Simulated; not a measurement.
Ionisation ladder of radon, from Rn44+ to Rn65+. Each ion is in the ground configuration listed by NIST, and IE = E(next ion) - E(this ion). Calculated with a radial shooting solver on a logarithmic mesh with Libxc functionals: non-relativistic Kohn-Sham, TPSS, spin-polarised, spherical densities, point nucleus; open shells are filled with parallel spins first (spin-orbit coupling, left out, can overturn this in heavy ions); meta-GGA in the generalised Kohn-Sham scheme; relativity is left out, which matters for an element this heavy.

| species | configuration | E (hartree) | IE, Delta-SCF (eV) | -e(HOMO) (eV) | HOMO | <r> HOMO (bohr) | IE, NIST (eV) | kind | error (eV) |
|---|---|---|---|---|---|---|---|---|---|
| Rn44+ | [Kr] 4d6 | -20603.5932 | 2296.5 | 2264.8 | 4d down | 0.347 | 2293 | theory | +3.5 |
| Rn45+ | [Kr] 4d5 | -20519.1994 | 2378.0 | 2345.3 | 4d up | 0.345 | 2357 | theory | +21.0 |
| Rn46+ | [Kr] 4d4 | -20431.8100 | 2443.5 | 2410.7 | 4d up | 0.343 | 2467 | theory | -23.5 |
| Rn47+ | [Kr] 4d3 | -20342.0124 | 2509.4 | 2476.4 | 4d up | 0.341 | 2535 | theory | -25.6 |
| Rn48+ | [Kr] 4d2 | -20249.7941 | 2575.5 | 2542.4 | 4d up | 0.339 | 2606 | theory | -30.5 |
| Rn49+ | [Kr] 4d1 | -20155.1452 | 2641.9 | 2608.7 | 4d up | 0.337 | 2674 | theory | -32.1 |
| Rn50+ | [Kr] | -20058.0583 | 2898.5 | 2866.9 | 4p | 0.349 | 2944 | theory | -45.5 |
| Rn51+ | [Ar] 3d10 4s2 4p5 | -19951.5404 | 2961.3 | 2930.0 | 4p down | 0.347 | 3010 | theory | -48.7 |
| Rn52+ | [Ar] 3d10 4s2 4p4 | -19842.7159 | 3022.9 | 2992.4 | 4p down | 0.346 | 3082 | theory | -59.1 |
| Rn53+ | [Ar] 3d10 4s2 4p3 | -19731.6280 | 3105.5 | 3073.3 | 4p up | 0.344 | 3149 | theory | -43.5 |
| Rn54+ | [Ar] 3d10 4s2 4p2 | -19617.5026 | 3169.5 | 3137.6 | 4p up | 0.343 | 3433 | theory | -263.5 |
| Rn55+ | [Ar] 3d10 4s2 4p1 | -19501.0257 | 3232.3 | 3201.2 | 4p up | 0.341 | 3510 | theory | -277.7 |
| Rn56+ | [Ar] 3d10 4s2 | -19382.2422 | 3397.9 | 3368.5 | 4s | 0.345 | 3699 | theory | -301.1 |
| Rn57+ | [Ar] 3d10 4s1 | -19257.3702 | 3467.6 | 3437.9 | 4s up | 0.344 | 3777 | semi-emp. | -309.4 |
| Rn58+ | [Ar] 3d10 | -19129.9372 | 6193.6 | 6118.1 | 3d | 0.148 | 6169 | theory | +24.6 |
| Rn59+ | [Ar] 3d9 | -18902.3273 | 6345.2 | 6269.2 | 3d down | 0.147 | 6318 | theory | +27.2 |
| Rn60+ | [Ar] 3d8 | -18669.1454 | 6497.6 | 6421.3 | 3d down | 0.146 | 6476 | theory | +21.6 |
| Rn61+ | [Ar] 3d7 | -18430.3618 | 6650.7 | 6574.1 | 3d down | 0.145 | 6646 | theory | +4.7 |
| Rn62+ | [Ar] 3d6 | -18185.9520 | 6804.2 | 6727.5 | 3d down | 0.145 | 6807 | theory | -2.8 |
| Rn63+ | [Ar] 3d5 | -17935.9010 | 7005.5 | 6926.2 | 3d up | 0.143 | 6964 | theory | +41.5 |
| Rn64+ | [Ar] 3d4 | -17678.4532 | 7164.7 | 7085.0 | 3d up | 0.142 | 7283 | theory | -118.3 |
| Rn65+ | [Ar] 3d3 | -17415.1545 | 7324.7 | 7244.6 | 3d up | 0.142 | 7450 | theory | -125.3 |

Reference values: NIST Atomic Spectra Database (exp. = measured, semi-emp. = semi-empirical, theory = theoretical value adopted there). The ionisation energy per charge of the ion left behind rises most, in proportion, at Rn58+ ([Ar] 3d10), from 59.787 to 104.98 eV. Relativity is left out here, which matters for elements this heavy. Open shells are spherical and high-spin; term and fine-structure splittings are not resolved.

Timing: 23 timed runs behind this took 0.12 to 0.19 s of wall time each (median 0.17 s), on one thread (processor not recorded).
